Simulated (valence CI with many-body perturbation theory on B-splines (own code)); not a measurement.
**Energy levels of Ds⁶⁸⁺**

Level of theory: configuration interaction combined with many-body perturbation theory (CI+MBPT): six valence electrons over a frozen Dirac-Fock core [Kr], radial functions for each j: 7 s, 7 p, 8 d, 6 f, 4 g, 1 h, with the one-electron correlation potential Σ1, the two-electron term Σ2, the three-electron term Σ3, Breit, model QED; selected CI, second order for the rest, scaled by the run's own slope (own B-spline code, finite nucleus).

No measured spectrum was set against this ion. As an estimate, large intervals hold to a few tenths of a per cent, small ones and those within an open d or f shell to about a per cent. Among the levels kept, up to 480 cm⁻¹ of a level comes from second order outside the variational space, and about a tenth of that is noise between levels of different J, which matters for small intervals. The list stops below the first excitations out of the core. Only levels of the ground parity were solved; by the run's estimate the other parity begins above the list, which can be wrong where configurations are misplaced.

Levels 1 to 15 of 15, with energies above the lowest level, (4d3/2^4 4d5/2^2) J=4. "Leading %" is the weight of the configuration and term that name the level; weights of strongly mixed levels are sums over their largest components and can fall short, so below about 35 % the name and the second component can differ from the true leading terms, or belong to a minority configuration. In the jj column 3d3/2^4 stands for four electrons in 3d with j = 3/2. Lifetimes count E1, E2, E3, M1 and M2 decay at the calculated energies, and are blank where another channel may lead or the interval is too uncertain; long ones can be off by a factor of two.

| No. | Configuration | Term | J | E (cm⁻¹) | Leading % | Second component | Lifetime | Leading jj |
| --- | --- | --- | --- | --- | --- | --- | --- | --- |
| 1 | 4d⁶ | ³F | 4 | 0 | 43 | 22 % 4d⁶ ⁵D |  | 4d3/2^4 4d5/2^2 (99 %) |
| 2 | 4d⁶ | ³P | 2 | 43683 | 35 | 23 % 4d⁶ ³D | 62.3 s | 4d3/2^4 4d5/2^2 (99 %) |
| 3 | 4d⁶ | ³P | 0 | 155860 | 60 | 31 % 4d⁶ ¹S | 142 ms | 4d3/2^4 4d5/2^2 (99 %) |
| 4 | 4d⁶ | ⁵D | 3 | 1103600 | 52 | 30 % 4d⁶ ³F | 30.6 ns | 4d3/2^3 4d5/2^3 (99 %) |
| 5 | 4d⁶ | ⁵D | 4 | 1105100 | 47 | 23 % 4d⁶ ³H | 35.5 ns | 4d3/2^3 4d5/2^3 (99 %) |
| 6 | 4d⁶ | ⁵D | 1 | 1131000 | 38 | 32 % 4d⁶ ³P | 26.1 ns | 4d3/2^3 4d5/2^3 (99 %) |
| 7 | 4d⁶ | ³G | 5 | 1150700 | 63 | 37 % 4d⁶ ³H | 163 ns | 4d3/2^3 4d5/2^3 (100 %) |
| 8 | 4d⁶ | ³H | 6 | 1153600 | 62 | 38 % 4d⁶ ¹I | 141 μs | 4d3/2^3 4d5/2^3 (100 %) |
| 9 | 4d⁶ | ³F | 2 | 1189100 | 46 | 28 % 4d⁶ ³P | 57.4 ns | 4d3/2^3 4d5/2^3 (99 %) |
| 10 | 4d⁶ | ³D | 3 | 1198900 | 35 | 23 % 4d⁶ ³G | 103 ns | 4d3/2^3 4d5/2^3 (99 %) |
| 11 | 4d⁶ | ³P | 0 | 1239100 | 51 | 43 % 4d⁶ ¹S |  | 4d3/2^3 4d5/2^3 (98 %) |
| 12 | 4d⁶ | ³P | 1 | 1275500 | 76 | 19 % 4d⁶ ³D | 71.9 ns | 4d3/2^3 4d5/2^3 (99 %) |
| 13 | 4d⁶ | ¹G | 4 | 1278300 | 51 | 25 % 4d⁶ ³F | 2.60 μs | 4d3/2^3 4d5/2^3 (99 %) |
| 14 | 4d⁶ | ³F | 3 | 1282700 | 59 | 36 % 4d⁶ ¹F | 164 ns | 4d3/2^3 4d5/2^3 (100 %) |
| 15 | 4d⁶ | ¹D | 2 | 1286100 | 32 | 25 % 4d⁶ ³P | 506 ns | 4d3/2^3 4d5/2^3 (99 %) |

The ionisation energy to 4d⁵ ²D5/2 of the next ion comes out as 4966.8 eV (NIST: 4960 ± 50 eV (theoretical)). All 15 levels together are meant to be complete up to 2003500 cm⁻¹.

Time and hardware: the run behind this needed 13 min of wall time on one thread of Intel Xeon at 2.3 GHz. The host was shared with other jobs, which can slow a run.
